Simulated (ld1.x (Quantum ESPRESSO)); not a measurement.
**An odd input for ld1.x (Quantum ESPRESSO) 7.5 (Pr)**

Command:

```bash
ld1.x < Pr.in > Pr.out
```

Input:

```
&input
   title='Pr', zed=59., rel=1, dft='PZ', iswitch=3,
   config='[Xe] 4f3 5d0 6s2 6p0',
   nld=4, rlderiv=3.90, eminld=-5.0, emaxld=5.0, deld=0.02
 /
 &inputp
   pseudotype=3, zval=4.0, lpaw=.true., tm=.true., lloc=-1, rcloc=1.95,
   nlcc=.true.,
   which_augfun='BESSEL', rmatch_augfun=1.95,
   file_pseudopw='Pr.UPF', file_wfcaegen='ae.wfc', file_wfcncgen='nc.wfc', file_beta='beta', file_chi='chi', file_wfcusgen='us.wfc'
 /
8
5S  1  0   2.00   0.00  1.95  2.05  0.0
6S  2  0   2.00   0.00  1.95  2.05  0.0
5P  2  1   6.00   0.00  2.85  3.05  0.0
6P  3  1   0.00   0.00  2.85  3.05  0.0
5D  3  2   0.00   0.00  3.15  3.60  0.0
5D  3  2   0.00   2.10  3.15  3.60  0.0
4F  4  3   3.00   0.00  1.85  2.00  0.0
4F  4  3   0.00   0.25  1.85  2.00  0.0
 &test
   configts(1)='4f3 5s2 5p6 5d0 6s2 6p0'
 /
```

This is an input that runs to its end, with one change: valence charge typed as zval=4.0. The unchanged file is no sound one. The ghost test of this file was not conclusive. Its overlap operator is not positive definite in a basis up to 400 Ry (lowest eigenvalue p -0.30), so the file is unfit for use: the generalised eigenproblem breaks down once the basis is large enough, and its test numbers describe a broken file.

How does the run end?

The program refuses the input: "ld1_readin: supplied (  4.00) and calculated ( 13.00) valence charge do not match".

```
Program LD1 v.7.5

 %%%%%%%%%%%%%%%%%%%%%%%%%%%%%%%%%%%%%%%%%%%%%%%%%%%%%%%%%%%%%%%%%%%%%%%%%%%%%%
     Error in routine ld1_readin (1):
     supplied (  4.00) and calculated ( 13.00) valence charge do not match
 %%%%%%%%%%%%%%%%%%%%%%%%%%%%%%%%%%%%%%%%%%%%%%%%%%%%%%%%%%%%%%%%%%%%%%%%%%%%%%

     stopping ...
```
